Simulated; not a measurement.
Reactions of C2H10GaNSi, SMILES `C[SiH](C)[NH][GaH2]`.

Isolated molecules relaxed with PBE0-D4/def2-TZVP; ΔE leaves out vibrations. CCSD(T)/CBS adds triple-zeta CCSD(T) − MP2 to the extrapolated MP2 energy (def2 sets, frozen cores). This one scheme is used for every species, atoms too. No spin–orbit coupling; open shells (•) take unrestricted orbitals. Spin–orbit coupling would lower the free atoms: a little for C, Si; clearly for Ga. For Br, Ga outer-core shells are correlated without core-valence functions, so the limit isn't a true one: a few kJ/mol of doubt a bond, and 10 to 20 or more in all where bonds break to atoms. Scalar relativity is left out up to krypton. One conformer a species, not always the lowest.

Order these by ΔE at CCSD(T)/CBS, lowest first. (An estimate is asked.)
A. `C[SiH](C)[NH][GaH2]` + `O[SiH3]` → `C[SiH](C)O[SiH3]` + `[NH2][GaH2]`
B. `C[SiH](C)[NH][GaH2]` + `BN` → `BN[SiH](C)C` + `[NH2][GaH2]`
C. `C[SiH](C)[NH][GaH2]` → `C[NH][GaH2]` + `C[SiH]`
D. `C[SiH](C)[NH][GaH2]` + HBr → `C[SiH](C)Br` + `[NH2][GaH2]`
E. `C[SiH](C)[NH][GaH2]` + `S[SiH2]Cl` → `C[SiH](C)S[SiH2]Cl` + `[NH2][GaH2]`
F. `C[SiH](C)[NH][GaH2]` → 2 C• + Ga• + 10 H• + N• + Si•
G. `C[SiH](C)[NH][GaH2]` → `C[Si]C` + `[NH2][GaH2]`

A (-13.4 kcal/mol), D (-10.9 kcal/mol), E (-3.4 kcal/mol), B (+3.4 kcal/mol), G (+70.6 kcal/mol), C (+91.1 kcal/mol), F (+1233.0 kcal/mol).

Largest T1 diagnostic: 0.015, for `C[NH][GaH2]`.

Wall times of runs on species here: PBE0-D4/def2-TZVP vibrational analysis (11 runs), 3.5 s to 4.5 min each. They ran on 2 to 4 threads of various AMD EPYC, Arm Neoverse and Intel Xeon processors (where recorded), plus one NVIDIA H100 GPU for one of the runs. Some shared hosts and GPUs; development build.
